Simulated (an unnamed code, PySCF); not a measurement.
Molecule: CH₇N₂Si (charge 0, doublet). It need not be the lowest isomer of its formula. 
Geometry from a B3LYP-D3(BJ)/def2-TZVP (unnamed code) optimisation:
```xyz
11

Si     0.3851    -0.1565    -0.0847
C     -0.6862    -0.0500    -1.6362
N     -0.5498    -1.0614     1.0606
N      0.7005     1.3556     0.6773
H     -1.6500     0.4059    -1.3891
H     -0.8636    -1.0384    -2.0655
H     -0.2004     0.5641    -2.3954
H     -1.1391    -1.8153     0.7407
H     -0.1669    -1.2691     1.9706
H      0.1495     1.6992     1.4491
H      1.5414     1.8849     0.5262
```
Charge 0, spin multiplicity 2.

Dipole moments at this geometry, in debye (magnitudes).

| level | program | dipole (D) |
|---|---|---|
| HF/def2-TZVPD | PySCF | 0.78 |
| PBE/def2-TZVPD | unnamed code | 0.98 |
| BLYP/def2-TZVPD | unnamed code | 0.95 |
| revPBE/def2-TZVPD | unnamed code | 0.98 |
| B3LYP/def2-TZVPD | unnamed code | 0.88 |
| PBE0/def2-TZVPD | PySCF | ___ |
| r2SCANh/def2-TZVPD | unnamed code | 0.92 |
| r2SCAN0/def2-TZVPD | unnamed code | 0.88 |
| M06-2X/def2-TZVPD | PySCF | 0.78 |
| CAM-B3LYP/def2-TZVPD | unnamed code | 0.85 |
| LC-wPBE/def2-TZVPD | unnamed code | 0.85 |
| wB97X-V/def2-TZVPD | unnamed code | 0.88 |
| CCSD(T)/aug-cc-pV(D+d)Z | unnamed code | ___ |

Task: Some entries are withheld; supply them.

Result: 
- PBE0/def2-TZVPD, dipole (D): 0.90
- CCSD(T)/aug-cc-pV(D+d)Z, dipole (D): 0.89
